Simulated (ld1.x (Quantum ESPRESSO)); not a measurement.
# Building the TM potential for caesium (PBE, scalar-relativistic).

ld1.x (Quantum ESPRESSO) 7.5 was run on this input:

```
&input
   title='Cs', zed=55., rel=1, dft='PBE', iswitch=3,
   config='[Xe] 5d0 6s1 6p0',
   nld=3, rlderiv=4.55, eminld=-4.0, emaxld=5.0, deld=0.02
 /
 &inputp
   pseudotype=2, tm=.true., lloc=-1, rcloc=2.15,
   nlcc=.true., new_core_ps=.true., rcore=1.00,
   file_pseudopw='Cs.UPF', file_wfcaegen='ae.wfc', file_wfcncgen='nc.wfc', file_beta='beta', file_chi='chi'
 /
3
5S  1  0   2.00   0.00  1.80  1.80  0.0
5P  2  1   6.00   0.00  2.15  2.15  0.0
5D  3  2   0.00   0.00  4.20  4.20  0.0
 &test
   configts(1)='5s2 5p6 5d0 6s1 6p0'
 /
```

Command:

```bash
ld1.x < Cs.in > Cs.out
```

The program printed (shortened: banner, matrices, multipoles, cross overlaps and the repeated all-electron block are left out):

```
Program LD1 v.7.5
     --------------------------- All-electron run ----------------------------

     Cs
     scalar relativistic calculation

     atomic number is 55.00
     dft =PBE   lsd =0 sic =0 latt =0  beta=0.20 tr2=1.0E-14
     Exchange-correlation= PBE
                           (   1   4   3   4   0   0   0)
     mesh =1251 r(mesh) = 101.25750 a.u. xmin = -7.00 dx = 0.01250
     1 Ry =  13.60569312 eV, c = 137.03599908

     n l     nl                  e(Ry)          e(Ha)          e(eV)
     1 0     1S 1( 2.00)     -2631.2632     -1315.6316    -35800.1590
     2 0     2S 1( 2.00)      -412.7392      -206.3696     -5615.6028
     2 1     2P 1( 6.00)      -370.2338      -185.1169     -5037.2869
     3 0     3S 1( 2.00)       -85.8062       -42.9031     -1167.4532
     3 1     3P 1( 6.00)       -72.1296       -36.0648      -981.3729
     4 0     4S 1( 2.00)       -16.1912        -8.0956      -220.2926
     4 1     4P 1( 6.00)       -11.8194        -5.9097      -160.8113
     3 2     3D 1(10.00)       -52.0614       -26.0307      -708.3317
     5 0     5S 1( 2.00)        -1.9647        -0.9824       -26.7316
     5 1     5P 1( 6.00)        -0.9935        -0.4968       -13.5178
     4 2     4D 1(10.00)        -5.4572        -2.7286       -74.2490
     5 2     5D 1( 0.00)        -0.0282        -0.0141        -0.3837
     6 0     6S 1( 1.00)        -0.1533        -0.0767        -2.0862
     6 1     6P 1( 0.00)        -0.0543        -0.0271        -0.7384

     final scf error:  6.5E-15 reached in  27 iterations

     Etot =  -15573.867606 Ry,   -7786.933803 Ha, -211893.263387 eV

     Ekin =   16409.340735 Ry,    8204.670368 Ha,  223260.454391 eV
     Encl =  -37688.139950 Ry,  -18844.069975 Ha, -512773.266540 eV
     Eh   =    6088.920038 Ry,    3044.460019 Ha,   82843.977482 eV
     Exc  =    -383.988428 Ry,    -191.994214 Ha,   -5224.428720 eV

     normalization and overlap integrals

     s(1S/1S) =  1.000000  <r> =   0.0261  <r2> =    0.0009  r(max) =   0.0169
     s(2S/2S) =  1.000000  <r> =   0.1121  <r2> =    0.0148  r(max) =   0.0947
     s(2P/2P) =  1.000000  <r> =   0.0982  <r2> =    0.0118  r(max) =   0.0765
     s(3S/3S) =  1.000000  <r> =   0.2990  <r2> =    0.1022  r(max) =   0.2739
     s(3P/3P) =  1.000000  <r> =   0.2970  <r2> =    0.1023  r(max) =   0.2672
     s(4S/4S) =  1.000000  <r> =   0.6947  <r2> =    0.5447  r(max) =   0.6409
     s(4P/4P) =  1.000000  <r> =   0.7394  <r2> =    0.6221  r(max) =   0.6738
     s(3D/3D) =  1.000000  <r> =   0.2736  <r2> =    0.0884  r(max) =   0.2215
     s(5S/5S) =  1.000000  <r> =   1.7413  <r2> =    3.4190  r(max) =   1.5375
     s(5P/5P) =  1.000000  <r> =   2.0872  <r2> =    4.9775  r(max) =   1.7863
     s(4D/4D) =  1.000000  <r> =   0.8366  <r2> =    0.8151  r(max) =   0.7172
     s(5D/5D) =  1.000000  <r> =   6.2222  <r2> =   50.4685  r(max) =   3.5084
     s(6S/6S) =  1.000000  <r> =   5.6889  <r2> =   36.9488  r(max) =   4.7954
     s(6P/6P) =  1.000000  <r> =   8.0986  <r2> =   75.1784  r(max) =   6.7205

     ------------------------ End of All-electron run ------------------------

     --------------------- Generating NC pseudopotential ---------------------

      Generating local potential from pseudized AE potential:
      Matching radius rcloc =   2.1500

      Local pseudo, rcloc= 2.155 Estimated cut-off energy=     5.38 Ry

      Computing core charge for nlcc:

       r > 1.01 : true rho core
      Core charge pseudized with two Bessel functions
      Integrated core pseudo-charge :  27.08

      Wfc   5S  rcut= 1.809  Using Troullier-Martins method

      Wfc   5P  rcut= 2.155  Using Troullier-Martins method

      Wfc   5D  rcut= 4.232  Using Troullier-Martins method

     ------------------- End of pseudopotential generation -------------------

     Computing logarithmic derivative in   4.53324

       Warning: n=3, l=1 expected 1 nodes, found 0
       Setting wfc to zero for this iteration
       (This warning will only be printed once per wavefunction)

     Computing logarithmic derivative in   4.53324
     Computing the partial wave expansion
     R is outside the sphere for l=    0 j= 0.00
     R is outside the sphere for l=    1 j= 0.00
     R is outside the sphere for l=    2 j= 0.00

     ---------------------- Testing the pseudopotential ----------------------

     Cs
     scalar relativistic calculation

     atomic number is 55.00   valence charge is  9.00
     dft =PBE   lsd =0 sic =0 latt =0  beta=0.20 tr2=1.0E-14
     mesh =1251 r(mesh) = 101.25750 xmin = -7.00 dx = 0.01250

     n l     nl             e AE (Ry)        e PS (Ry)    De AE-PS (Ry)
     1 0     5S   1( 2.00)       -1.96474       -1.96475        0.00001
     2 1     5P   1( 6.00)       -0.99354       -0.99354        0.00000
     3 2     5D   1( 0.00)       -0.02820       -0.02820       -0.00000
     2 0     6S   1( 1.00)       -0.15333       -0.15519        0.00186
     3 1     6P   1( 0.00)       -0.05427       -0.05427        0.00000

     eps = 9.9E-16  iter = 14

     Etot =  -15573.867606 Ry,   -7786.933803 Ha, -211893.263387 eV
     Etotps =  -116.417567 Ry,     -58.208784 Ha,   -1583.941694 eV

     Ekin =      10.087090 Ry,       5.043545 Ha,     137.241854 eV
     Encl =     -80.335181 Ry,     -40.167591 Ha,   -1093.015826 eV
     Ehrt =      32.149731 Ry,      16.074865 Ha,     437.419371 eV
     Ecxc =     -83.585516 Ry,     -41.792758 Ha,   -1137.238883 eV
     (Ecc =     -75.639217 Ry,     -37.819608 Ha,   -1029.123968 eV)
     Epseu=       5.266309 Ry,       2.633155 Ha,      71.651790 eV

     ---------------------- End of pseudopotential test ----------------------
```

ld1.x takes every shell without a wave as core, so the model core holds the 6s electrons as well and exchange and correlation see them twice. This cancels in the reference configuration, but the file is broken for other ones, and its errors say nothing about a proper core correction.

Generation and configuration tests took about 1.7 s on one core of a shared server CPU.

Transferability test of the new file with ld1.x, input:

```
&input
   title='Cs', zed=55., rel=1, dft='PBE', iswitch=2,
   config='[Xe] 5d0 6s1 6p0'
 /
 &test
   file_pseudo='Cs.UPF', nconf=8,
   configts(1)='5s2 5p6 5d0 6s1 6p0',
   configts(2)='5s2 5p6 5d0 6s0 6p0',
   configts(3)='5s2 5p6 5d0 6s0.5 6p0',
   configts(4)='5s2 5p6 5d0 6s0 6p1',
   configts(5)='5s2 5p6 5d1 6s0 6p0',
   configts(6)='5s1 5p6 5d0 6s1 6p0',
   configts(7)='5s2 5p5 5d0 6s1 6p0',
   configts(8)='5s2 5p6 5d0.5 6s0.5 6p0'
 /
```

```bash
ld1.x < Cs.test.in > Cs.test.out
```

Pseudopotential blocks of its output, shortened (energy terms left out; the distinct warnings before each block abridged to one line each):

```
     Warning: n=3, l=1 expected 1 nodes, found 0
     ---------------------- Testing the pseudopotential ----------------------

     n l     nl             e AE (Ry)        e PS (Ry)    De AE-PS (Ry)
     1 0     5S   1( 2.00)       -1.96474       -1.96475        0.00001
     2 1     5P   1( 6.00)       -0.99354       -0.99354        0.00000
     3 2     5D   1( 0.00)       -0.02820       -0.02820       -0.00000
     2 0     6S   1( 1.00)       -0.15333       -0.15519        0.00186
     3 1     6P   1( 0.00)       -0.05427       -0.05427        0.00000

     eps = 9.9E-16  iter = 14

     Etot =  -15573.867606 Ry,   -7786.933803 Ha, -211893.263388 eV
     Etotps =  -116.417567 Ry,     -58.208784 Ha,   -1583.941694 eV

     ---------------------- End of pseudopotential test ----------------------

          ---------------------- Testing the pseudopotential ----------------------

     n l     nl             e AE (Ry)        e PS (Ry)    De AE-PS (Ry)
     1 0     5S   1( 2.00)       -2.34740       -2.35395        0.00654  !
     2 1     5P   1( 6.00)       -1.37222       -1.37879        0.00657  !
     3 2     5D   1( 0.00)       -0.32319       -0.34061        0.01741  !
     2 0     6S   1( 0.00)       -0.41445       -0.44570        0.03125  !
     3 1     6P   1( 0.00)       -0.25144       -0.07543       -0.17601  !

     eps = 7.1E-15  iter = 10

     Etot =  -15573.583621 Ry,   -7786.791811 Ha, -211889.399574 eV
     Etotps =  -116.121574 Ry,     -58.060787 Ha,   -1579.914499 eV
     dEtot_ae =       0.283985 Ry
     dEtot_ps =       0.295993 Ry,   Delta E=      -0.012008 Ry

     ---------------------- End of pseudopotential test ----------------------

          ---------------------- Testing the pseudopotential ----------------------

     n l     nl             e AE (Ry)        e PS (Ry)    De AE-PS (Ry)
     1 0     5S   1( 2.00)       -2.14318       -2.14748        0.00431
     2 1     5P   1( 6.00)       -1.17062       -1.17482        0.00420
     3 2     5D   1( 0.00)       -0.16437       -0.17198        0.00761  !
     2 0     6S   1( 0.50)       -0.28179       -0.29381        0.01202  !
     3 1     6P   1( 0.00)       -0.15685       -0.04705       -0.10979  !

     eps = 6.3E-15  iter = 11

     Etot =  -15573.759516 Ry,   -7786.879758 Ha, -211891.792741 eV
     Etotps =  -116.305941 Ry,     -58.152971 Ha,   -1582.422945 eV
     dEtot_ae =       0.108090 Ry
     dEtot_ps =       0.111626 Ry,   Delta E=      -0.003535 Ry

     ---------------------- End of pseudopotential test ----------------------

          BEWARE! Errors in PS-KS equations
     Warning: n=2, l=1 expected 0 nodes, found 1
     ---------------------- Testing the pseudopotential ----------------------

     n l     nl             e AE (Ry)        e PS (Ry)    De AE-PS (Ry)
     1 0     5S   1( 2.00)       -2.05745       -2.19210        0.13465  !
     2 1     5P   1( 6.00)       -1.08389       -1.21934        0.13545  !
     3 2     5D   1( 0.00)       -0.08136       -0.10577        0.02441  !
     2 0     6S   1( 0.00)       -0.19841       -0.08681       -0.11160  !
     3 1     6P   1( 1.00)       -0.09521       -0.00000       -0.09521  !

     eps = 8.3E-15  iter = 63

     Etot =  -15573.766826 Ry,   -7786.883413 Ha, -211891.892202 eV
     Etotps =  -116.157200 Ry,     -58.078600 Ha,   -1580.399217 eV
     dEtot_ae =       0.100780 Ry
     dEtot_ps =       0.260367 Ry,   Delta E=      -0.159587 Ry

     ---------------------- End of pseudopotential test ----------------------

          ---------------------- Testing the pseudopotential ----------------------

     n l     nl             e AE (Ry)        e PS (Ry)    De AE-PS (Ry)
     1 0     5S   1( 2.00)       -1.97519       -1.97144       -0.00375
     2 1     5P   1( 6.00)       -1.00592       -1.00168       -0.00424
     3 2     5D   1( 1.00)       -0.04236       -0.04007       -0.00229
     2 0     6S   1( 0.00)       -0.16297       -0.16520        0.00224
     3 1     6P   1( 0.00)       -0.06929       -0.06929        0.00000

     eps = 3.6E-15  iter = 19

     Etot =  -15573.744747 Ry,   -7786.872374 Ha, -211891.591804 eV
     Etotps =  -116.291547 Ry,     -58.145773 Ha,   -1582.227097 eV
     dEtot_ae =       0.122859 Ry
     dEtot_ps =       0.126020 Ry,   Delta E=      -0.003161 Ry

     ---------------------- End of pseudopotential test ----------------------

          ---------------------- Testing the pseudopotential ----------------------

     n l     nl             e AE (Ry)        e PS (Ry)    De AE-PS (Ry)
     1 0     5S   1( 1.00)       -2.71067       -2.70854       -0.00213
     2 1     5P   1( 6.00)       -1.69013       -1.68823       -0.00189
     3 2     5D   1( 0.00)       -0.51152       -0.50927       -0.00225
     2 0     6S   1( 1.00)       -0.54515       -0.55566        0.01051  !
     3 1     6P   1( 0.00)       -0.36024       -0.36891        0.00867  !

     eps = 9.3E-15  iter = 14

     Etot =  -15571.538964 Ry,   -7785.769482 Ha, -211861.580603 eV
     Etotps =  -114.088897 Ry,     -57.044449 Ha,   -1552.258523 eV
     dEtot_ae =       2.328642 Ry
     dEtot_ps =       2.328670 Ry,   Delta E=      -0.000028 Ry

     ---------------------- End of pseudopotential test ----------------------

          ---------------------- Testing the pseudopotential ----------------------

     n l     nl             e AE (Ry)        e PS (Ry)    De AE-PS (Ry)
     1 0     5S   1( 2.00)       -2.66063       -2.65902       -0.00161
     2 1     5P   1( 5.00)       -1.64993       -1.64910       -0.00083
     3 2     5D   1( 0.00)       -0.49502       -0.49486       -0.00016
     2 0     6S   1( 1.00)       -0.54009       -0.55001        0.00992  !
     3 1     6P   1( 0.00)       -0.35818       -0.36672        0.00855  !

     eps = 6.3E-15  iter = 16

     Etot =  -15572.554573 Ry,   -7786.277286 Ha, -211875.398656 eV
     Etotps =  -115.104043 Ry,     -57.552022 Ha,   -1566.070290 eV
     dEtot_ae =       1.313034 Ry
     dEtot_ps =       1.313524 Ry,   Delta E=      -0.000490 Ry

     ---------------------- End of pseudopotential test ----------------------

          ---------------------- Testing the pseudopotential ----------------------

     n l     nl             e AE (Ry)        e PS (Ry)    De AE-PS (Ry)
     1 0     5S   1( 2.00)       -1.96788       -1.96746       -0.00042
     2 1     5P   1( 6.00)       -0.99774       -0.99701       -0.00073
     3 2     5D   1( 0.50)       -0.03437       -0.03409       -0.00028
     2 0     6S   1( 0.50)       -0.15736       -0.16010        0.00273
     3 1     6P   1( 0.00)       -0.06101       -0.06101        0.00000

     eps = 8.7E-15  iter = 18

     Etot =  -15573.805662 Ry,   -7786.902831 Ha, -211892.420588 eV
     Etotps =  -116.354338 Ry,     -58.177169 Ha,   -1583.081419 eV
     dEtot_ae =       0.061945 Ry
     dEtot_ps =       0.063229 Ry,   Delta E=      -0.001284 Ry

     ---------------------- End of pseudopotential test ----------------------
```
